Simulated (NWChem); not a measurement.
System: BH₄OCl; SMILES of its parts BCl.O

Here is an NWChem input.

```
start job
memory heap 200 mb stack 900 mb global 1100 mb
geometry units angstroms noautoz
  B      0.848767    -0.410728     0.000000
  H      1.433320    -0.622098    -1.048063
  H      1.433320    -0.622098     1.048063
  Cl    -0.135286     1.157512     0.000000
  O     -0.341367    -1.589477     0.000000
  H     -0.908371    -1.376921    -0.774095
  H     -0.908371    -1.376921     0.774095
end
basis spherical
  * library 3-21g
end
dft
  xc pbe0
  iterations 150
  vectors input atomic output neutral.movecs
end
task dft energy
charge 1
dft
  odft
  mult 2
  vectors input atomic output cation.movecs
end
task dft energy
```

NWChem printed, in part:

```
             Northwest Computational Chemistry Package (NWChem) 7.3.0
             --------------------------------------------------------

 CS  symmetry detected

                             Geometry "geometry" -> ""
                             -------------------------

 Output coordinates in angstroms (scale by  1.889725989 to convert to a.u.)

  No.       Tag          Charge          X              Y              Z
 ---- ---------------- ---------- -------------- -------------- --------------
    1 B                    5.0000     0.84141922    -0.43675681     0.00000000
    2 H                    1.0000     1.42615845    -0.64761107    -1.04806300
    3 H                    1.0000     1.42615845    -0.64761107     1.04806300
    4 Cl                  17.0000    -0.14401679     1.13061452     0.00000000
    5 O                    8.0000    -0.34767450    -1.61655521     0.00000000
    6 H                    1.0000    -0.91486578    -1.40449946    -0.77409500
    7 H                    1.0000    -0.91486578    -1.40449946     0.77409500

 Effective nuclear repulsion energy (a.u.)      97.0180635085

      Symmetry information
      --------------------

 Group name             Cs
 Group number              2
 Group order               2
 No. of unique centers     5

                                 NWChem DFT Module
                                 -----------------

 Summary of "ao basis" -> "ao basis" (spherical)
 ------------------------------------------------------------------------------
       Tag                 Description            Shells   Functions and Types
 ---------------- ------------------------------  ------  ---------------------
 B                           3-21g                   5        9   3s2p
 H                           3-21g                   2        2   2s
 Cl                          3-21g                   7       13   4s3p
 O                           3-21g                   5        9   3s2p

      Symmetry analysis of basis
      --------------------------

        a'         28
        a"         11

            General Information
            -------------------
          SCF calculation type: DFT
          Wavefunction type:  closed shell.
          No. of atoms     :     7
          No. of electrons :    34
           Alpha electrons :    17
            Beta electrons :    17
          Charge           :     0
          Spin multiplicity:     1
          Use of symmetry is: on ; symmetry adaption is: on
          Maximum number of iterations: 150
          AO basis - number of functions:    39
                     number of shells:    25
          Convergence on energy requested:  1.00D-06
          Convergence on density requested:  1.00D-05
          Convergence on gradient requested:  5.00D-04

              XC Information
              --------------
                         PBE0 Method XC Functional
                     Hartree-Fock (Exact) Exchange  0.250
          PerdewBurkeErnzerhof Exchange Functional  0.750
            Perdew 1991 LDA Correlation Functional  1.000 local
           PerdewBurkeErnz. Correlation Functional  1.000 non-local

             Grid Information
             ----------------
          Grid used for XC integration:  medium
          Radial quadrature: Mura-Knowles
          Angular quadrature: Lebedev.
          Tag              B.-S. Rad. Rad. Pts. Rad. Cut. Ang. Pts.
          ---              ---------- --------- --------- ---------
          B                   0.85       49           7.0       434
          H                   0.35       45           8.0       434
          Cl                  1.00       88           8.0       590
          O                   0.60       49           8.0       434
          Grid pruning is: on
          Number of quadrature shells:   276
          Spatial weights used:  Erf1

      Superposition of Atomic Density Guess
      -------------------------------------

 Sum of atomic energies:        -558.03394438

      Non-variational initial energy
      ------------------------------

 Total energy =    -558.951433
 1-e energy   =    -962.304474
 2-e energy   =     306.334978
 HOMO         =      -0.344660
 LUMO         =       0.116203

      Symmetry analysis of molecular orbitals - initial
      -------------------------------------------------

  Numbering of irreducible representations:

     1 a'          2 a"

  Orbital symmetries:

     1 a'          2 a'          3 a'          4 a'          5 a'
     6 a"          7 a'          8 a'          9 a'         10 a'
    11 a"         12 a'         13 a'         14 a"         15 a'
    16 a'         17 a"         18 a'         19 a'         20 a'
    21 a"         22 a'         23 a"         24 a'         25 a"
    26 a'         27 a'

   convergence    iter        energy       DeltaE   RMS-Dens  Diis-err
 ---------------- ----- ----------------- --------- --------- ---------
 d= 0,ls=0.0,diis     1   -559.6069769585 -6.57D+02  2.17D-02  3.84D-01
 d= 0,ls=0.0,diis     2   -559.6428161376 -3.58D-02  1.07D-02  9.86D-02
 d= 0,ls=0.0,diis     3   -559.6547266979 -1.19D-02  3.10D-03  1.83D-02
 d= 0,ls=0.0,diis     4   -559.6573710062 -2.64D-03  2.87D-04  1.49D-04
 d= 0,ls=0.0,diis     5   -559.6573833655 -1.24D-05  1.03D-04  3.86D-05
  Resetting Diis
 d= 0,ls=0.0,diis     6   -559.6573869843 -3.62D-06  2.80D-05  1.70D-06
 d= 0,ls=0.0,diis     7   -559.6573871829 -1.99D-07  6.83D-06  2.15D-08

         Total DFT energy =     -559.657387182917
      One electron energy =     -964.039571074196
           Coulomb energy =      349.377901600940
    Exchange-Corr. energy =      -42.013781218190
 Nuclear repulsion energy =       97.018063508529

 Numeric. integr. density =       33.999998950437

                  Occupations of the irreducible representations
                  ----------------------------------------------

[...]
```

Level: PBE0/3-21G, vertical spin-unrestricted ions. Geometry: optimised at PBE-D3(BJ)/def2-SVP.
